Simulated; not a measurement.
Input (MP2/def2-TZVP):

Input:
```yaml
crystal:
  periodic: [false, false, false]
  atoms:
    - {symbol: Cu, position_ang: [-0.00000000, -0.00000000, -0.41954120]}
    - {symbol: F, position_ang: [0.00000000, 0.00000000, 1.35185499]}
basis:
  gaussian:
    orbitals: def2-TZVP
magnetization: {spin_polarized: false}
correlation: {method: mp2, electrons: outside_noble_gas}
relax: {f_tol: 0.003, max_steps: 100}
```

End of the output:

```
integrals: 0.03 GiB planned
705 factors; integrals over basis functions are off by at most 5.0e-4 eV
mean field: 0.16 GiB planned
mean field evaluation 64: about -47304.6726 eV, gradient 5.8e-7 eV
mean field -47304.67258575 eV, -1738.4146532676 hartree, gradient 7.7e-6 eV, S^2 0.000000; 1 other end points of the search recorded, 0 dependent functions left out
10 core orbitals not correlated
reference -47304.67258575 eV, -1738.4146532676 hartree; 9, 9 occupied and 57, 57 virtual orbitals, 705 factors
densities: 0.12 GiB planned
second order -18.53034545 eV of doubles, -0.00000000 eV of singles
the calculation of the forces begins
Total energy: -47323.20293120 eV, -1739.0956309025 hartree
Atom 0 at     0.000000    -0.000000    -0.411395 Å, force     0.000000    -0.000000     0.000065 eV/Å
Atom 1 at    -0.000000     0.000000     1.343708 Å, force    -0.000000     0.000000    -0.000065 eV/Å
Dipole moment:    -0.000000     0.000000    -1.178720 e Å
Checks for a lower state left out: cluster_reference
```
